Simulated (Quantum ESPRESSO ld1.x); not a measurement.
The nuclear charge of the berkelium ion Bk+ is varied continuously with 96 electrons held in [Rn] 5f9 7s1. All-electron calculation, scalar-relativistic Kohn-Sham, LDA (Slater exchange, Perdew-Zunger correlation), spin-polarised, spherical densities, point nucleus; open shells are filled with parallel spins first. Program: ld1.x of Quantum ESPRESSO 7.5. By the Hellmann-Feynman theorem dE/dZ = E(electron-nucleus)/Z, the electronic potential at the nucleus. The scalar-relativistic energy here is not variational (the density holds large components alone), so the two differ by a part that grows with Z.

| Z | E (hartree) | E(electron-nucleus)/Z (hartree) | HOMO | e(HOMO) (eV) | <r> HOMO (bohr) |
|---|---|---|---|---|---|
| 96.3 | -31464.205 | -835.480 | 5f | -0.961 | 1.440 |
| 96.4 | -31549.080 | -837.025 | 5f | -1.920 | 1.395 |
| 96.5 | -31634.114 | -838.570 | 5f | -2.947 | 1.363 |
| 96.6 | -31719.309 | -840.116 | 5f | -4.028 | 1.337 |
| 96.7 | -31804.665 | -841.663 | 5f | -5.155 | 1.315 |
| 96.8 | -31890.182 | -843.212 | 5f | -6.323 | 1.295 |
| 96.9 | -31975.859 | -844.762 | 5f | -7.529 | 1.278 |
| 97 | -32061.697 | -846.314 | 5f | -8.769 | 1.261 |
| 97.1 | -32147.697 | -847.868 | 5f | -10.043 | 1.246 |
| 97.2 | -32233.859 | -849.423 | 5f | -11.348 | 1.232 |
| 97.3 | -32320.182 | -850.981 | 7s | -12.180 | 3.401 |
| 97.4 | -32406.667 | -852.540 | 7s | -12.963 | 3.358 |
| 97.5 | -32493.314 | -854.102 | 7s | -13.760 | 3.316 |
| 97.6 | -32580.123 | -855.665 | 7s | -14.570 | 3.277 |
| 97.7 | -32667.096 | -857.231 | 7s | -15.394 | 3.238 |
| 97.8 | -32754.231 | -858.799 | 7s | -16.230 | 3.201 |
| 97.9 | -32841.529 | -860.369 | 7s | -17.079 | 3.166 |
| 98 | -32928.991 | -861.942 | 7s | -17.941 | 3.131 |

The central difference of E at Z = 97 is -859.191 hartree, to compare with the third column; the second derivative is -16.1 hartree. No converged solution with all levels bound was reached at Z = 96, 96.1, 96.2.

Run times: 21 timed runs behind this (3 unconverged or failed) lasted 1.9 to 12 s of wall time each (median 2.4 s), on one thread (processor not recorded).
